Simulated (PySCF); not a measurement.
**Dipole moment and polarisability of `N[SiH](N)CC(F)=C(F)F`**

Species: C₃H₇F₃N₂Si.
Cartesian coordinates in Å at the GFN2-xTB level; atoms count from 1:
```
atom  x, y, z in Å
N1    -2.0184    1.1108    0.2605
Si2   -1.1507   -0.0135   -0.7043
N3    -1.1112   -1.4510    0.2336
C4     0.7231    0.3700   -0.9960
C5     1.4172    0.5277    0.2932
F6     1.2525    1.7232    0.9034
C7     2.1111   -0.4053    0.9327
F8     2.6983   -0.2902    2.1224
F9     2.3221   -1.6222    0.4183
H10   -1.7698    1.1973    1.2335
H11   -2.2355    2.0170   -0.1188
H12   -1.7910   -0.0002   -2.0227
H13   -0.4865   -2.1975   -0.0238
H14   -1.9791   -1.8256    0.5789
H15    1.1918   -0.4278   -1.5642
H16    0.8185    1.2963   -1.5583
```

Level: B3LYP/def2-SVPD (PySCF), static field, nuclei fixed, core orbitals frozen in the response. The polarisability tensor in these axes (au):

```
x   87.02 -6.81  9.89
y   -6.81 78.47 -3.60
z    9.89 -3.60 78.67
```

Q: Give the principal values, the mean and the anisotropy Δα = √{½[(α1 − α2)² + (α2 − α3)² + (α1 − α3)²]}.

A: Principal values 71.96, 75.42 and 96.79 au; mean 81.39 au = 12.06 Å³ = 13.42 × 10⁻⁴⁰ C²·m²/J; Δα = 23.30 au (29 % of the mean).

Q: What is the dipole moment, and where does it point?

A: (-1.41, -0.21, -1.57) D, 2.11 D in size, pointing from the negative to the positive side. Measured along this direction, the outermost atoms are F8 at the negative end and H12 at the positive end.

Q: What molar refraction does this α imply?

A: Lorentz–Lorenz: R = (4π/3)N_A α = 2.5225 cm³/(mol·Å³) × 12.06 Å³ = 30.4 cm³/mol, in the limit of long wavelengths.

Q: Form Σ f/ω² (atomic units) for the 8 lowest TDDFT singlets, given as eV and f, and set it beside the mean polarisability, which is this sum over all singlets: 5.66, 0.0062; 6.19, 0.0088; 6.29, 0.0192; 6.49, 0.0154; 6.57, 0.0027; 6.74, 0.1398; 6.81, 0.0503; 6.90, 0.0804.

A: They add up to 5.32 au, 6.5 % of the 81.39 au; the largest single term is 2.28 au, from the state at 6.74 eV. Terms in order: 0.14, 0.17, 0.36, 0.27, 0.05, 2.28, 0.80, 1.25 au. Higher excitations give the rest. The strengths listed sum to 0.323.

Q: What would n − 1 = 2πNα be for an ideal gas of these molecules at 500 K and 1 atm, electronic part alone?

A: N = p/kT = 1.4678 × 10¹⁹ cm⁻³, so n − 1 = 2π × N × 12.06 × 10⁻²⁴ cm³ = 1112 × 10⁻⁶ at long wavelengths.

Q: Find the Langevin capture rate constant for NO+ (29.998 u) meeting this molecule (156.033 u), k = 2.342 × 10⁻⁹ cm³/s × √(α in Å³ / reduced mass in u).

A: The reduced mass is 25.16 u, so k = 1.62 × 10⁻⁹ cm³/s. The formula leaves out the permanent dipole, which adds to the capture rate.

The structure is a single GFN2-xTB conformer in the gas phase; no vibrational or solvent corrections.

The TDDFT B3LYP/def2-SVPD run behind this (16 atoms in its input) needed 1.8 min of wall time on one thread of Arm Neoverse N1, with a peak memory of 0.98 GiB. The host was shared with other jobs.
